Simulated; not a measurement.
Species: Tl XIX. Configuration: [Kr] 4d10 4f14 5s2 5p1 (the NIST ground configuration).

Calculated with a radial shooting solver on a logarithmic mesh with Libxc functionals: scalar-relativistic Kohn-Sham, MS2 meta-GGA, spin-polarised, spherical densities, finite nucleus; open shells are filled with parallel spins first (spin-orbit coupling, left out, can overturn this in heavy ions); meta-GGA in the generalised Kohn-Sham scheme; Fermi nuclear charge, rms radius 5.4759 fm.

Energy parts (hartree):
part                       energy
total                 -20123.4508
kinetic                22666.6441
electron-nucleus      -49229.7869
Hartree                 6801.8232
exchange-correlation    -362.1312

Orbitals (lengths in bohr, moments of r in powers of bohr; r(max) is where P^2 peaks):
orbital  occ.  eigenvalue (hartree)       <r^4>   <1/r>   r(max)
1s up       1             -3162.435   3.756e-07   99.42  0.01003
1s down     1             -3162.427   3.756e-07   99.42  0.01003
2s up       1             -575.8346  0.00005438   23.35  0.05810
2s down     1             -575.8322  0.00005438   23.35  0.05810
2p up       3             -497.2885  0.00004484   20.60  0.04833
2p down     3             -497.2825  0.00004484   20.60  0.04833
3s up       1             -148.7995    0.001948   8.664   0.1637
3s down     1             -148.7937    0.001948   8.664   0.1637
3p up       3             -126.1169    0.002166   7.858   0.1636
3p down     3             -126.1103    0.002166   7.858   0.1636
3d up       5             -102.6588    0.001664   7.379   0.1334
3d down     5             -102.6523    0.001664   7.379   0.1334
4s up       1             -44.51529     0.04222   3.729   0.3684
4s down     1             -44.50959     0.04221   3.728   0.3685
4p up       3             -37.03525     0.05592   3.366   0.3880
4p down     3             -37.02944     0.05583   3.366   0.3881
4d up       5             -28.25248     0.07341   3.036   0.3938
4d down     5             -28.24218     0.07310   3.038   0.3939
4f up       7             -18.53082      0.1031   2.674   0.3543
4f down     7             -18.51268      0.1020   2.678   0.3542
5s up       1             -18.11496      0.7078   1.706   0.7747
5s down     1             -18.02502      0.7066   1.709   0.7735
5p up       1             -15.69520      0.9957   1.543   0.8417
5p down     0             -15.60155      0.9973   1.544   0.8408
5d up       0             -12.68822       1.568   1.362   0.9335
5d down     0             -12.59853       1.578   1.360   0.9334
5f up       0              -9.53654       2.954   1.160    1.080
5f down     0              -9.45976       2.992   1.154    1.083
6s up       0              -9.97061       6.222  0.9830    1.422
6s down     0              -9.91617       6.262  0.9812    1.422
6p up       0              -8.91465       8.497  0.9055    1.542
6p down     0              -8.86316       8.572  0.9041    1.543

The highest occupied level is 5p up at -427.09 eV. The spin density at the nucleus is -3.44 e/bohr^3 (1s -2.15, 2s 1.43, 3s 4.23, 4s 6.52, 5s -13.46). Summed over all electrons, <r^2> = 9.952 bohr^2, which gives a Langevin (diamagnetic) susceptibility term of -7.88 x 10^-6 cm^3/mol. The density falls to 0.001 e/bohr^3 at r = 1.76 bohr.

Run time: the calculation behind this took 0.27 s of wall time on one thread (processor not recorded).
